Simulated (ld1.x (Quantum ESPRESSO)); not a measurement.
# Pseudopotential generation for actinium: PAW, LDA (PZ), scalar-relativistic.

Input for ld1.x (Quantum ESPRESSO) 7.5:

```
&input
   title='Ac', zed=89., rel=1, dft='PZ', iswitch=3,
   config='[Rn] 5f1 6d0 7s2 7p0',
   nld=4, rlderiv=4.35, eminld=-5.0, emaxld=5.0, deld=0.02
 /
 &inputp
   pseudotype=3, lpaw=.true., tm=.true., lloc=-1, rcloc=3.05,
   nlcc=.true., new_core_ps=.true., rcore=1.30,
   which_augfun='PSQ', rmatch_augfun_nc=.true.,
   file_pseudopw='Ac.UPF', file_wfcaegen='ae.wfc', file_wfcncgen='nc.wfc', file_beta='beta', file_chi='chi', file_wfcusgen='us.wfc'
 /
8
6S  1  0   2.00   0.00  2.80  3.10  0.0
7S  2  0   2.00   0.00  2.80  3.10  0.0
6P  2  1   6.00   0.00  2.55  2.80  0.0
7P  3  1   0.00   0.00  2.55  2.80  0.0
6D  3  2   0.00   0.00  3.30  4.00  0.0
6D  3  2   0.00   0.10  3.30  4.00  0.0
5F  4  3   1.00   0.00  2.10  2.60  0.0
5F  4  3   0.00   1.15  2.10  2.60  0.0
 &test
   configts(1)='5f1 6s2 6p6 6d0 7s2 7p0'
 /
```

Command:

```bash
ld1.x < Ac.in > Ac.out
```

Resulting log (shortened: banner, matrices, multipoles, cross overlaps and the repeated all-electron block are left out):

```
Program LD1 v.7.5
     Message from routine scf:
     warning: convergence not achieved
     --------------------------- All-electron run ----------------------------

     Ac
     scalar relativistic calculation

     atomic number is 89.00
     dft =PZ   lsd =0 sic =0 latt =0  beta=0.20 tr2=1.0E-14
     Exchange-correlation= PZ
                           (   1   1   0   0   0   0   0)
     mesh =1289 r(mesh) = 100.62127 a.u. xmin = -7.00 dx = 0.01250
     1 Ry =  13.60569312 eV, c = 137.03599908

     n l     nl                  e(Ry)          e(Ha)          e(eV)
     1 0     1S 1( 2.00)     -7867.5334     -3933.7667   -107043.2446
     2 0     2S 1( 2.00)     -1452.4428      -726.2214    -19761.4908
     2 1     2P 1( 6.00)     -1219.5797      -609.7898    -16593.2269
     3 0     3S 1( 2.00)      -362.1051      -181.0526     -4926.6915
     3 1     3P 1( 6.00)      -296.9325      -148.4662     -4039.9720
     4 0     4S 1( 2.00)       -89.8517       -44.9258     -1222.4942
     4 1     4P 1( 6.00)       -68.5418       -34.2709      -932.5585
     3 2     3D 1(10.00)      -237.5564      -118.7782     -3232.1190
     5 0     5S 1( 2.00)       -19.2452        -9.6226      -261.8438
     5 1     5P 1( 6.00)       -12.7971        -6.3986      -174.1139
     4 2     4D 1(10.00)       -46.1548       -23.0774      -627.9683
     6 0     6S 1( 2.00)        -2.9897        -1.4949       -40.6771
     5 2     5D 1(10.00)        -5.8291        -2.9145       -79.3089
     4 3     4F 1(14.00)       -22.0506       -11.0253      -300.0143
     6 1     6P 1( 6.00)        -1.5038        -0.7519       -20.4606
     5 3     5F 1( 1.00)        -0.0168        -0.0084        -0.2282
     6 2     6D 1( 0.00)        -0.2301        -0.1150        -3.1304
     7 0     7S 1( 2.00)        -0.3619        -0.1810        -4.9243
     7 1     7P 1( 0.00)        -0.1496        -0.0748        -2.0351

     final scf error:  3.5E-02 reached in 201 iterations

     Etot =  -51399.201208 Ry,  -25699.600604 Ha, -699321.758404 eV

     Ekin =   59670.234939 Ry,   29835.117469 Ha,  811854.905155 eV
     Encl = -129498.648814 Ry,  -64749.324407 Ha,-1761918.875610 eV
     Eh   =   19293.284805 Ry,    9646.642402 Ha,  262498.512387 eV
     Exc  =    -864.072137 Ry,    -432.036069 Ha,  -11756.300336 eV

     normalization and overlap integrals

     s(1S/1S) =  1.000000  <r> =   0.0143  <r2> =    0.0003  r(max) =   0.0086
     s(2S/2S) =  1.000000  <r> =   0.0602  <r2> =    0.0043  r(max) =   0.0510
     s(2P/2P) =  1.000000  <r> =   0.0556  <r2> =    0.0038  r(max) =   0.0428
     s(3S/3S) =  1.000000  <r> =   0.1553  <r2> =    0.0276  r(max) =   0.1439
     s(3P/3P) =  1.000000  <r> =   0.1588  <r2> =    0.0293  r(max) =   0.1457
     s(4S/4S) =  1.000000  <r> =   0.3378  <r2> =    0.1288  r(max) =   0.3203
     s(4P/4P) =  1.000000  <r> =   0.3628  <r2> =    0.1494  r(max) =   0.3409
     s(3D/3D) =  1.000000  <r> =   0.1443  <r2> =    0.0243  r(max) =   0.1193
     s(5S/5S) =  1.000000  <r> =   0.7136  <r2> =    0.5693  r(max) =   0.6696
     s(5P/5P) =  1.000000  <r> =   0.8050  <r2> =    0.7276  r(max) =   0.7493
     s(4D/4D) =  1.000000  <r> =   0.3776  <r2> =    0.1641  r(max) =   0.3452
     s(6S/6S) =  1.000000  <r> =   1.6070  <r2> =    2.8871  r(max) =   1.4716
     s(5D/5D) =  1.000000  <r> =   0.9632  <r2> =    1.0557  r(max) =   0.8597
     s(4F/4F) =  1.000000  <r> =   0.3788  <r2> =    0.1688  r(max) =   0.3009
     s(6P/6P) =  1.000000  <r> =   1.9978  <r2> =    4.5006  r(max) =   1.7531
     s(5F/5F) =  1.000056  <r> =   2.8639  <r2> =   14.2047  r(max) =   1.2826
     s(6D/6D) =  1.000000  <r> =   3.5933  <r2> =   15.3079  r(max) =   2.7152
     s(7S/7S) =  1.000000  <r> =   4.3043  <r2> =   20.8446  r(max) =   3.7579
     s(7P/7P) =  1.000000  <r> =   6.0466  <r2> =   41.3950  r(max) =   5.2011

     ------------------------ End of All-electron run ------------------------

     --------------------- Generating PAW atomic setup --------------------

      Generating local potential from pseudized AE potential:
      Matching radius rcloc =   3.0500

      Local pseudo, rcloc= 3.038 Estimated cut-off energy=     2.66 Ry

      Computing core charge for nlcc:

       r > 1.32 : true rho core
      Core charge pseudized with two Bessel functions
      Integrated core pseudo-charge :  23.68
      Wfc-us  6S rcutus= 3.115  Estimated cut-off energy=     6.03 Ry
      Wfc-us  7S rcutus= 3.115  Estimated cut-off energy=    12.27 Ry
      Wfc-us  6P rcutus= 2.819  Estimated cut-off energy=    10.59 Ry
      Wfc-us  7P rcutus= 2.819  Estimated cut-off energy=    18.79 Ry
      Wfc-us  6D rcutus= 4.000  Estimated cut-off energy=     7.20 Ry
      Wfc-us  6D rcutus= 4.000  Estimated cut-off energy=     9.42 Ry
      Wfc-us  5F rcutus= 2.615  Estimated cut-off energy=    22.89 Ry
      Wfc-us  5F rcutus= 2.615  Estimated cut-off energy=    39.74 Ry

     Required augmentation: PSQ   radius:    4.000000
      Problem with multipole  5  2:  5  2 l3=  4     -0.0000437
      Problem with multipole  7  3:  8  3 l3=  6     -0.0000165
      Problem with multipole  8  3:  8  3 l3=  2     -0.0000103
      Problem with multipole  8  3:  8  3 l3=  4     -0.0000448
      Problem with multipole  8  3:  8  3 l3=  6     -0.0001947

     Q pseudized with Bessel functions
     Expected ecutrho=     137.0339 due to l1=  3   l2=  3

     Estimated PAW energy = -912.780601 Ryd

     ------------------- End of pseudopotential generation -------------------

     Message from routine scf:
     warning: convergence not achieved
     Computing logarithmic derivative in   4.33895
     Computing logarithmic derivative in   4.33895
     Computing the partial wave expansion
     R is outside the sphere for l=    0 j= 0.00
     R is outside the sphere for l=    0 j= 0.00
     R is outside the sphere for l=    1 j= 0.00
     R is outside the sphere for l=    1 j= 0.00
     R is outside the sphere for l=    2 j= 0.00
     R is outside the sphere for l=    2 j= 0.00
     R is outside the sphere for l=    3 j= 0.00
     R is outside the sphere for l=    3 j= 0.00

     ---------------------- Testing the pseudopotential ----------------------

     Ac
     scalar relativistic calculation

     atomic number is 89.00   valence charge is 11.00
     dft = SLA  PZ   NOGX NOGC   lsd =0 sic =0 latt =0  beta=0.20 tr2=1.0E-14
     mesh =1289 r(mesh) = 100.62127 xmin = -7.00 dx = 0.01250

     n l     nl             e AE (Ry)        e PS (Ry)    De AE-PS (Ry)
     4 3     5F   1( 1.00)       -0.01677       -0.01692        0.00015
     1 0     6S   1( 2.00)       -2.98971       -2.98988        0.00018
     2 1     6P   1( 6.00)       -1.50383       -1.50402        0.00019
     3 2     6D   1( 0.00)       -0.23008       -0.23029        0.00021
     2 0     7S   1( 2.00)       -0.36193       -0.36213        0.00021
     3 1     7P   1( 0.00)       -0.14958       -0.14973        0.00015

     eps = 1.5E-15  iter = 23

     Etot =  -51399.201208 Ry,  -25699.600604 Ha, -699321.758404 eV
     Etotps =  -912.780592 Ry,    -456.390296 Ha,  -12419.012627 eV

     Ekin =     126.964636 Ry,      63.482318 Ha,    1727.441872 eV
     Encl =    -223.036276 Ry,    -111.518138 Ha,   -3034.563131 eV
     Ehrt =      47.363146 Ry,      23.681573 Ha,     644.408429 eV
     Ecxc =    -864.072098 Ry,    -432.036049 Ha,  -11756.299797 eV
     (Ecc =     -56.679141 Ry,     -28.339570 Ha,    -771.158998 eV)

     ---------------------- End of pseudopotential test ----------------------
```

The ghost test of this file was not conclusive. Its overlap operator is not positive definite in a basis up to 400 Ry (lowest eigenvalue p -0.62), so the file is unfit for use: the generalised eigenproblem breaks down once the basis is large enough, and its test numbers describe a broken file.

Generation and configuration tests took about 4.9 s on one core of a shared server CPU.
